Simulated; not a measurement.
Q: These are the eigenvalues of the occupied orbitals of an atom or ion with whole-number occupations (Ry). Calculated with a radial shooting solver on a logarithmic mesh with Libxc functionals: scalar-relativistic Kohn-Sham, BLYP, spin-polarised, spherical densities, finite nucleus; Fermi nuclear charge, rms radius of each element as measured or else 0.836 A^(1/3) + 0.57 fm.

orbital  eigenvalue
1s up     -7263.767
1s down   -7263.767
2s up     -1338.953
2s down   -1338.896
2p up     -1138.915
2p down   -1138.868
3s up     -342.9282
3s down   -342.9044
3p up     -286.3315
3p down   -286.3053
3d up     -232.0116
3d down   -231.9692
4s up     -96.21786
4s down   -96.16346
4p up     -77.64325
4p down   -77.59158
4d up     -57.21513
4d down   -57.15410
4f up     -34.94215
4f down   -34.87103
5s up     -33.08917
5s down   -32.78477
5p up     -27.33413
5p down   -26.98530
5d up     -20.66545

Which element is it, and in what charge state? The configuration may be excited. Open shells, if any, are filled with parallel spins first.

A: Z = 86, radon, charge +14: Rn14+ in [Xe] 4f14 5d4. The list shows which subshells hold electrons but not how many an open one holds; the 1s level, -3631.9 hartree, gives Z - s = 85.2 by -(Z - s)^2/2, which with screening and relativity narrows Z to a few neighbours, and the depths of the outer levels then fix element, charge and occupations together.

The run behind this took 0.27 s of wall time on one thread (processor not recorded).
